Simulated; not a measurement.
A set of 12 reactions (group exchange), with CCSD(T)/CBS values in kJ/mol:

```tsv
reaction	ΔE
`[SiH3][SiH2][BH][GeH3]` + `S=CS` → `[SH][GeH3]` + `[SiH3][SiH2]BC=S`	-87.9
`C[SiH](O)[SbH2]` + `O[SiH2]F` → `C[Si@H](O)[Si@H](O)F` + `[SbH3]`	50.4
`O[SiH2]/C=C/[SeH]` + `[CH3][AlH][OH]` → `[CH3][Al]([OH])[SeH]` + `C=C[SiH2]O`	-159.5
`[CH3][AlH][SiH2][AlH2]` + `C=N` → `[CH3][AlH][CH]=N` + `[AlH2][SiH3]`	30.3
`[SeH][SiH]([SeH])[SeH]` + `NBO` → `NB(O)[SeH]` + `[SeH][SiH2][SeH]`	27.7
`[SiH3][Se][GeH3]` + `C=O` → `O=C[Se][GeH3]` + SiH₄	56.3
`C/N=C\[Se][AlH2]` + SiH₄ → `[AlH2][Se][SiH3]` + `C=NC`	-97.1
`N#C[O][GaH2]` + `C1CC1` → `N#CC1CC1` + `[OH][GaH2]`	-59.2
`C/N=C\[Se][AlH2]` + `CF` → `FC[Se][AlH2]` + `C=NC`	8.9
`O[Si](O)(O)[O][Sn]([Cl])([Cl])[Cl]` + `CCl` → `[Cl][Sn]([Cl])([Cl])[Cl]` + `CO[Si](O)(O)O`	4.3
`CO[Si](N)(O)[SiH3]` + `F[CH](F)[GeH3]` → `F[CH](F)[GeH2][SiH3]` + `CO[SiH](N)O`	-28.1
`FC1([SiH2]Cl)BC1` + `[SiH3]S` → `FC1([SiH2]S)BC1` + `[SiH3]Cl`	1.6
```

Isolated molecules relaxed with PBE0-D4/def2-TZVP; ΔE leaves out vibrations. CCSD(T)/CBS adds triple-zeta CCSD(T) − MP2 to the extrapolated MP2 energy (def2 sets, frozen cores). This one scheme is used for every species. Double bonds are as drawn, so ΔE can hold a change between cis and trans. DFT in def2-TZVPP. B3LYP here is the variant with VWN-RPA as its local correlation; programs differ in this. Elements past krypton have def2 core potentials. For Ga, Ge, Sb, Se, Sn outer-core shells are correlated without core-valence functions, which leaves a few kJ/mol of doubt a bond. Scalar relativity is left out up to krypton. One conformer a species, not always the lowest. Close contacts that the SMILES don't draw, and that count in the energies: S···B 2.18 Å in `[SiH3][SiH2]BC=S`; Al···F 2.01 Å in `FC[Se][AlH2]`.

Give the mean, mean absolute and largest difference (level minus CCSD(T)/CBS, kJ/mol) for: PBE-D4, r2SCAN-D4, B3LYP-D4, ωB97M-V, B2PLYP, PBE, PBE0, HF/def2-TZVPP, MP2/def2-TZVPP, CCSD(T)/def2-TZVPP, SCS-MP2/def2-QZVPP, HF/CBS(def2), MP2/CBS(def2), CCSD/CBS(def2). (Estimate.)

The calculation gave: 
```csv
level,mean,mean absolute,largest
PBE-D4,3.2,11.0,-21.3
r2SCAN-D4,0.7,7.2,-18.3
B3LYP-D4,1.6,7.5,14.9
ωB97M-V,-2.1,4.1,8.9
B2PLYP,-0.6,4.8,-11.5
PBE,1.8,10.5,-22.3
PBE0,0.3,6.5,15.4
HF/def2-TZVPP,-3.3,10.1,20.4
MP2/def2-TZVPP,0.2,3.4,-7.6
CCSD(T)/def2-TZVPP,-0.4,2.7,-6.3
SCS-MP2/def2-QZVPP,-0.2,2.1,-7.6
HF/CBS(def2),-3.3,9.9,20.1
MP2/CBS(def2),0.6,3.7,11.9
CCSD/CBS(def2),-0.7,2.4,-5.7
```

The largest T1 diagnostic in the set is 0.020, for `[SiH3][SiH2]BC=S` (customary mark 0.02).

CCSD(T)/CBS is a level of theory with its own doubt, and the functionals carry their triple-zeta basis error, so these figures describe this set and don't rank the functionals.

Wall-clock times of runs on species here (4 to 15 atoms): PBE-D4/def2-TZVPP single point (45 runs), 0.4 to 13 s each on 2 to 5 threads, plus one NVIDIA H100 GPU for 2 of the runs; r2SCAN-D4/def2-TZVPP single point (45 runs), 0.75 to 14 s each on 2 to 5 threads, plus one NVIDIA H100 GPU for 2 of the runs; MP2/def2-QZVPP single point (33 runs), 3.2 to 53 s each on 2 to 5 threads, plus one NVIDIA H100 GPU for 5 of the runs; PBE0-D4/def2-TZVP vibrational analysis (31 runs), 3.5 s to 4 min each on 2 to 5 threads, plus one NVIDIA H100 GPU for 2 of the runs. They ran on various AMD EPYC, Arm Neoverse and Intel Xeon processors (where recorded). Some hosts and some GPUs were shared, and the program was a development build.
